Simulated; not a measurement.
Saddle point of CH8ClNSi, singlet (CH₆ClNSi ([CH3][NH][SiH2][Cl]) + H₂ → SiH₃Cl ([SiH3][Cl]) + CH₅N ([CH3][NH2]); bonds formed: Si1–H8, N2–H7; bonds broken: Si1–N2, H7–H8), PBE0-D4/def2-TZVP structure:

```
12
angstrom
Si -0.5028 0.7325 0.9594
N 0.5283 -0.3844 -0.1107
C -0.0077 -0.8972 -1.3697
H -1.7425 -0.1147 0.9627
H -0.9158 1.9339 0.1979
Cl -0.2621 0.8314 3.0195
H 1.2166 0.6238 0.1380
H 1.1775 1.4543 0.8537
H 0.9484 -1.1207 0.4503
H 0.7407 -1.4941 -1.8924
H -0.8985 -1.5080 -1.2007
H -0.2823 -0.0570 -2.0080
```

Energies are electronic, without zero-point energy. Barriers and step energies count from the start structure reached by relaxing down the imaginary mode; all methods use the PBE0-D4 structures, on which another method's saddle can fall below an end. Program: an electronic-structure code. Basis: def2-TZVPP, with def2-QZVPP for the basis limit. Cores are frozen in the correlated methods. B3LYP uses VWN-RPA correlation. Extrapolation: Hartree–Fock as exp(−7.88 √X), correlation as X^−2.97.

```
      method  barrier (kJ/mol)  step energy (kJ/mol)
       SPW92             139.7                  -8.0
      PBE-D4             174.6                   8.5
     BLYP-D4             198.8                  21.0
   r2SCAN-D4             189.1                  12.6
      B97M-V             194.2                  12.7
     PBE0-D4             188.1                   6.8
    B3LYP-D4             207.6                  18.2
  r2SCAN0-D4             198.0                  10.3
    BHLYP-D4             224.7                  16.1
CAM-B3LYP-D4             210.9                  15.7
     wB97X-V                 ?                  11.7
     wB97M-V             206.7                  11.7
      B2PLYP                 ?                  17.5
    PBE-QIDH             202.7                   8.8
  RPA on PBE                 ?                  12.7
          HF             272.0                  23.7
         MP2             212.1                  17.8
        CCSD             221.2                  12.6
     CCSD(T)             212.8                  12.6
```

(1) Fill in the withheld barriers. (To be estimated.)

T1 diagnostic: at most 0.011.

Results:

(1) By the calculation: RPA on PBE 212.9; B2PLYP 214.2; wB97X-V 209.3 kJ/mol. Each is the energy of the saddle less that of the start structure, by the same method.

For comparison, the barrier by CCSD(T) at an estimated basis limit (MP2 extrapolated from triple and quadruple zeta, plus CCSD(T) − MP2 in triple zeta) is 213.5 kJ/mol.

Labels in which every atom is bracketed show which atoms are joined, not bond orders.

For scale, one of the runs: CCSD(T)/def2-TZVPP, 258 basis functions (an equivalent command: `dft run in.yaml --threads 4`). The run took 120 s on 4 CPU threads (shared host), with 5.7 GiB of host memory at its peak.
